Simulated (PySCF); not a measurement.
Worked example: chemical shift, span and skew from a shielding tensor

Al2(mu-F)2(H)4 (Al₂F₂H₄), SMILES [AlH2][F].[F][AlH2] (of the two monomers; the molecule is their bridged dimer), neutral, multiplicity 1. Atoms are numbered in the order given.

```xyz
8

Al     0.0000     0.0000    -1.4144
Al     0.0000     0.0000     1.4144
F      0.0000     1.1887     0.0000
H     -1.4165     0.0000    -2.0995
H      1.4165     0.0000    -2.0995
F      0.0000    -1.1887     0.0000
H     -1.4165     0.0000     2.0995
H      1.4165     0.0000     2.0995
```

Coordinates come from a ωB97X-D3(BJ)/def2-SVP optimisation. The isomer is the one that the SMILES or the coordinates give; other isomers of the formula were not compared.

GIAO shieldings from PBE0/pcSseg-1 (PySCF), non-relativistic, no solvent. The symmetric part of the tensor of F3 has the principal values 285.2, 363.4, 427.7 ppm. The same nucleus in CFCl3 has σ = 167.2 ppm at this level (PySCF, at its B3LYP-D3(BJ)/def2-TZVP geometry).

**Question.** Work out the isotropic shielding, the ¹⁹F shift against CFCl3, the span and the skew.

**Answer.** 
σ(iso) = (σ11 + σ22 + σ33)/3 = 358.8 ppm. δ = σ(ref) − σ(iso) = 167.2 − (358.8) = -191.6 ppm.
Span Ω = σ33 − σ11 = 142.5 ppm. Skew κ = 3(σ(iso) − σ22)/Ω = -0.10. Tumbling in solution averages the tensor to δ; in a static solid the shielding alone would spread this spin-1/2 line over Ω.
